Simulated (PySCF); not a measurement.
# How methods differ on the fine-structure interval of Es⁷²⁺

Es⁷²⁺ [Ar] 3d9 [3d3/2^4 3d5/2^5, M_J = 5/2] → Es⁷²⁺ [Ar] 3d9 [3d3/2^3 3d5/2^6, M_J = 3/2], as a difference of total energies. Computed with PySCF 2.14 in an uncontracted even-tempered set (15 s from 27 bohr⁻², ratio 2.8; 13 p from 35 bohr⁻², ratio 2.8; 8 d from 35 bohr⁻², ratio 2.8; 3 f from 120 bohr⁻², ratio 3), with the two-component X2C-1e Hamiltonian. Correlated levels: [Ne] frozen; the 70 highest virtual spinors dropped. "Screened" scales the spin-orbit matrix elements by Boettger's factors to mimic the two-electron term; Breit and QED terms are absent.

```csv
method,fine-structure interval (cm⁻¹)
GHF (screened spin-orbit),2203500
GMP2 (screened spin-orbit),2202500
GHF (bare spin-orbit),2456100
```
